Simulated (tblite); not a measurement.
C6H11N2 (SMILES CC(C)(C)N=CC=[N]), doublet, geometry from GFN2-xTB; IPEA1-xTB run with tblite 0.6.0.

tblite was given this input:
```
$ tblite run mol.xyz --method ipea1 --charge 0 --spin 1 --json tblite.json --no-restart

# file mol.xyz
19

C     -1.31430281    -0.06323542     1.55959429
C     -1.17513935     0.00096504     0.03540851
C     -1.83570645    -1.22540431    -0.60820855
C     -1.83045461     1.28007311    -0.50219545
N      0.17609905     0.01887697    -0.45485573
C      1.22132934    -0.01216121     0.22690987
C      2.53702101     0.01470400    -0.47319221
N      3.63796437    -0.01000145     0.05614783
H     -2.36768652    -0.07231899     1.82645641
H     -0.85332372    -0.96762980     1.95214062
H     -0.84961258     0.80282962     2.02705324
H     -2.89665856    -1.24237407    -0.37424670
H     -1.37849962    -2.13918844    -0.23530089
H     -1.70985762    -1.19081808    -1.68676906
H     -1.36949384     2.15716899    -0.05351112
H     -2.89136783     1.28165835    -0.26744849
H     -1.70456064     1.33619390    -1.57984478
H      1.30104717    -0.05834211     1.31438432
H      2.40508705     0.06104472    -1.56185701
```

Problem. What does tblite print? Leave out banner, timings and long lists.

Solution. 
```
xTB calculator
 | screened Coulomb repulsion
 | Coulomb electrostatics
 |  * isotropic Klopman-Ohno-Mataga-Nishimoto electrostatics
 |  * onsite third-order electrostatics
 | DFT-D3(BJ) dispersion correction

halogen bonding energy    0.0000000000000E+00 Eh
repulsion energy          5.0494672173259E-01 Eh
dispersion energy        -8.0963232973385E-03 Eh
number of electrons       4.5000000000000E+01 e
integral cutoff           4.0000000000000E+01 bohr

------------------------------------------------------------
  cycle        total energy    energy error   density error
------------------------------------------------------------
      1     -27.52739316782  -2.8024244E+01   5.4441637E-01
      2     -27.37680441865   1.5058875E-01   4.2063105E-01
      3     -27.78790087636  -4.1109646E-01   2.7622417E-01
      4     -28.18431448274  -3.9641361E-01   5.0347907E-02
      5     -28.20232790835  -1.8013426E-02   2.0666222E-02
      6     -28.20321706586  -8.8915751E-04   1.4509107E-02
      7     -28.20407889709  -8.6183122E-04   7.9743716E-03
      8     -28.20447445633  -3.9555924E-04   1.2764834E-03
      9     -28.20447858784  -4.1315140E-06   2.2809895E-04
     10     -28.20447894813  -3.6028215E-07   6.4146075E-05
     11     -28.20447896745  -1.9323828E-08   2.1510875E-05
     12     -28.20447896905  -1.5966499E-09   8.5552867E-06
------------------------------------------------------------

electronic energy        -2.8701329367481E+01 Eh
total energy             -2.8204478969046E+01 Eh

Post processing:
 | Mayer-Wiberg bond orders

[Info] JSON dump of results written to 'tblite.json'
```
